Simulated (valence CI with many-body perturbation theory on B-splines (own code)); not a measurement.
**E1 transitions of Fl CX**

Computed by relativistic CI+MBPT: three valence electrons over a frozen Dirac-Fock core [He], a basis of 11 s, 11 p, 9 d, 7 f, 5 g, 2 h, 1 i functions for each j, with the one-electron correlation potential Σ1 (screened to all orders), the two-electron term Σ2, the three-electron term Σ3, Breit, model QED; selected single and double excitations, second order for the rest (own B-spline code, finite nucleus).

No measured spectrum was set against this ion. As an estimate, large intervals hold to a few tenths of a per cent, small ones and those within an open d or f shell to about a per cent. The start configuration was taken from a lighter ion of the sequence.

Lines 101 to 150 of 296 in falling wavelength, among levels below 382260 × 10³ cm⁻¹, chosen from the strongest by gf and those to the six lowest levels. Wavelengths and rates use the calculated energies. Electric multipoles are in the length gauge, E1 and E2 with the static RPA response of the core. Weak lines are less certain than strong ones. Lines between different terms over intervals too small for the method are left out, as are lines whose strength nearly cancels. The highest levels of a list are the least certain.

Levels are named by their leading jj configuration (3d3/2^4 stands for four electrons in 3d with j = 3/2), which in mixed levels can hold well under half, so a name can repeat and another be missing. Letters in brackets count levels of one name in rising energy.

| λ vac (Å) | Upper | Lower | A (s⁻¹) | S (a.u.) with core polarisation | S without |
| --- | --- | --- | --- | --- | --- |
| 1.397 | (2s 2p1/2 4f5/2) J=7/2 | (2s 2p1/2 3d3/2) J=5/2 | 2.03e+15 | 2.18e-02 | 2.18e-02 |
| 1.397 | (2s 2p1/2 4f5/2) J=5/2 [b] | (2s 2p1/2 3d3/2) J=5/2 | 3.05e+14 | 2.46e-03 | 2.46e-03 |
| 1.392 | (2s 2p1/2 4f5/2) J=5/2 [b] | (2s 2p1/2 3d3/2) J=3/2 [a] | 1.54e+14 | 1.23e-03 | 1.23e-03 |
| 1.390 | (2p1/2^2 4d5/2) J=5/2 | (2p1/2^2 3p3/2) J=3/2 | 9.89e+14 | 7.86e-03 | 7.86e-03 |
| 1.389 | (2s 2p1/2 4d5/2) J=3/2 | (2s 2p1/2 3p3/2) J=1/2 | 7.40e+14 | 3.92e-03 | 3.92e-03 |
| 1.388 | (2s 2p1/2 4d5/2) J=5/2 [b] | (2s 2p1/2 3p3/2) J=3/2 [b] | 8.35e+14 | 6.62e-03 | 6.62e-03 |
| 1.388 | (2s 2p1/2 4d5/2) J=3/2 | (2s 2p1/2 3p3/2) J=3/2 [b] | 2.28e+14 | 1.20e-03 | 1.20e-03 |
| 1.387 | (2s 2p1/2 4d5/2) J=5/2 [a] | (2s 2p1/2 3p3/2) J=3/2 [a] | 9.90e+14 | 7.83e-03 | 7.83e-03 |
| 1.387 | (2s 2p1/2 4d5/2) J=7/2 | (2s 2p1/2 3p3/2) J=5/2 | 1.00e+15 | 1.05e-02 | 1.05e-02 |
| 1.386 | (2s 2p1/2 4d5/2) J=5/2 [b] | (2s 2p1/2 3p3/2) J=5/2 | 1.54e+14 | 1.21e-03 | 1.21e-03 |
| 1.385 | (2s^2 4d5/2) J=5/2 | (2s^2 3p3/2) J=3/2 | 9.93e+14 | 7.81e-03 | 7.81e-03 |
| 1.145 | (2s 2p1/2 4p1/2) J=3/2 | (2s 2p1/2 3s) J=1/2 [b] | 2.86e+14 | 8.48e-04 | 8.48e-04 |
| 1.140 | (2p1/2^2 4p1/2) J=1/2 | (2p1/2^2 3s) J=1/2 | 7.69e+14 | 1.12e-03 | 1.12e-03 |
| 1.136 | (2s 2p1/2 4p1/2) J=1/2 [a] | (2s 2p1/2 3s) J=1/2 [a] | 6.40e+14 | 9.26e-04 | 9.26e-04 |
| 1.135 | (2s 2p1/2 4p1/2) J=3/2 | (2s 2p1/2 3s) J=3/2 | 4.37e+14 | 1.26e-03 | 1.26e-03 |
| 1.134 | (2s^2 4p1/2) J=1/2 | (2s^2 3s) J=1/2 | 7.81e+14 | 1.12e-03 | 1.12e-03 |
| 1.132 | (2s 2p1/2 4p1/2) J=1/2 [b] | (2s 2p1/2 3s) J=3/2 | 6.29e+14 | 9.01e-04 | 9.01e-04 |
| 1.018 | (2s^2 2p3/2) J=3/2 | (2s 2p1/2^2) J=1/2 | 1.51e+13 | 3.15e-05 | 3.15e-05 |
| 1.010 | (2s 2p1/2 4d3/2) J=3/2 [b] | (2s 2p1/2 3p1/2) J=1/2 [b] | 2.93e+14 | 5.97e-04 | 5.97e-04 |
| 1.003 | (2p1/2^2 4d3/2) J=3/2 | (2p1/2^2 3p1/2) J=1/2 | 5.37e+14 | 1.07e-03 | 1.07e-03 |
| 1.002 | (2s^2 4d3/2) J=3/2 | (2s^2 3p1/2) J=1/2 | 5.28e+14 | 1.05e-03 | 1.05e-03 |
| 1.001 | (2s 2p1/2 4d3/2) J=3/2 [a] | (2s 2p1/2 3p1/2) J=1/2 [a] | 4.93e+14 | 9.76e-04 | 9.76e-04 |
| 0.9999 | (2s 2p1/2 4d3/2) J=5/2 | (2s 2p1/2 3p1/2) J=3/2 | 5.52e+14 | 1.63e-03 | 1.63e-03 |
| 0.9993 | (2s 2p1/2 4d3/2) J=3/2 [b] | (2s 2p1/2 3p1/2) J=3/2 | 2.31e+14 | 4.56e-04 | 4.56e-04 |
| 0.9572 | (2s 2p1/2 2p3/2) J=3/2 [a] | (2s^2 2p1/2) J=1/2 | 1.07e+13 | 1.85e-05 | 1.85e-05 |
| 0.9542 | (2s 2p3/2^2) J=5/2 | (2s^2 2p3/2) J=3/2 | 3.72e+14 | 9.56e-04 | 9.57e-04 |
| 0.9510 | (2p1/2 2p3/2^2) J=3/2 | (2s 2p1/2 2p3/2) J=1/2 | 9.55e+14 | 1.62e-03 | 1.62e-03 |
| 0.9505 | (2p1/2 2p3/2^2) J=3/2 | (2s 2p1/2 2p3/2) J=3/2 [b] | 1.25e+14 | 2.13e-04 | 2.13e-04 |
| 0.9498 | (2p1/2 2p3/2^2) J=5/2 | (2s 2p1/2 2p3/2) J=3/2 [b] | 1.18e+15 | 2.99e-03 | 2.99e-03 |
| 0.9467 | (2p1/2 2p3/2 3s) J=1/2 | (2s 2p1/2 3s) J=1/2 [b] | 6.93e+14 | 5.80e-04 | 5.81e-04 |
| 0.9464 | (2p1/2 2p3/2 3s) J=3/2 [b] | (2s 2p1/2 3s) J=1/2 [b] | 8.20e+14 | 1.37e-03 | 1.37e-03 |
| 0.9452 | (2p3/2^3) J=3/2 | (2s 2p3/2^2) J=3/2 | 2.34e+15 | 3.91e-03 | 3.91e-03 |
| 0.9449 | (2p3/2^3) J=3/2 | (2s 2p3/2^2) J=1/2 | 5.73e+14 | 9.54e-04 | 9.55e-04 |
| 0.9441 | (2p1/2 2p3/2 3p1/2) J=3/2 [a] | (2s 2p1/2 3p1/2) J=3/2 | 5.25e+14 | 8.72e-04 | 8.72e-04 |
| 0.9440 | (2p1/2 2p3/2 3p1/2) J=5/2 | (2s 2p1/2 3p1/2) J=3/2 | 1.15e+15 | 2.86e-03 | 2.86e-03 |
| 0.9433 | (2s 2p1/2 2p3/2) J=3/2 [b] | (2s^2 2p1/2) J=1/2 | 1.55e+15 | 2.58e-03 | 2.58e-03 |
| 0.9433 | (2p1/2 2p3/2 3p1/2) J=3/2 [b] | (2s 2p1/2 3p1/2) J=1/2 [b] | 1.14e+15 | 1.88e-03 | 1.88e-03 |
| 0.9432 | (2p1/2^2 2p3/2) J=3/2 | (2s 2p1/2^2) J=1/2 | 1.16e+15 | 1.91e-03 | 1.92e-03 |
| 0.9428 | (2s 2p1/2 2p3/2) J=1/2 | (2s^2 2p1/2) J=1/2 | 1.60e+15 | 1.32e-03 | 1.32e-03 |
| 0.9425 | (2p1/2 2p3/2 3p1/2) J=1/2 | (2s 2p1/2 3p1/2) J=1/2 [a] | 1.03e+15 | 8.55e-04 | 8.55e-04 |
| 0.9424 | (2p1/2 2p3/2 3p1/2) J=3/2 [a] | (2s 2p1/2 3p1/2) J=1/2 [a] | 6.43e+14 | 1.06e-03 | 1.06e-03 |
| 0.9415 | (2p1/2 2p3/2 3s) J=5/2 | (2s 2p1/2 3s) J=3/2 | 1.15e+15 | 2.85e-03 | 2.85e-03 |
| 0.9415 | (2p1/2 2p3/2^2) J=1/2 | (2s 2p1/2 2p3/2) J=1/2 | 7.94e+14 | 6.54e-04 | 6.54e-04 |
| 0.9409 | (2p1/2 2p3/2^2) J=1/2 | (2s 2p1/2 2p3/2) J=3/2 [b] | 1.61e+15 | 1.32e-03 | 1.32e-03 |
| 0.9408 | (2s 2p3/2 3p1/2) J=1/2 | (2s^2 3p1/2) J=1/2 | 1.53e+15 | 1.25e-03 | 1.26e-03 |
| 0.9406 | (2s 2p3/2 3p1/2) J=3/2 [b] | (2s^2 3p1/2) J=1/2 | 1.48e+15 | 2.43e-03 | 2.43e-03 |
| 0.9404 | (2s 2p3/2 3s) J=1/2 | (2s^2 3s) J=1/2 | 1.53e+15 | 1.26e-03 | 1.26e-03 |
| 0.9400 | (2p1/2 2p3/2 3s) J=3/2 [a] | (2s 2p1/2 3s) J=1/2 [a] | 9.80e+14 | 1.61e-03 | 1.61e-03 |
| 0.9400 | (2p1/2 2p3/2 3s) J=3/2 [b] | (2s 2p1/2 3s) J=3/2 | 3.15e+14 | 5.16e-04 | 5.17e-04 |
| 0.9390 | (2p1/2 2p3/2^2) J=3/2 | (2s 2p1/2 2p3/2) J=5/2 | 1.22e+14 | 2.00e-04 | 2.00e-04 |

The calculation behind this took 1.8 min on one thread of Arm Neoverse V1. The host was shared with other jobs.
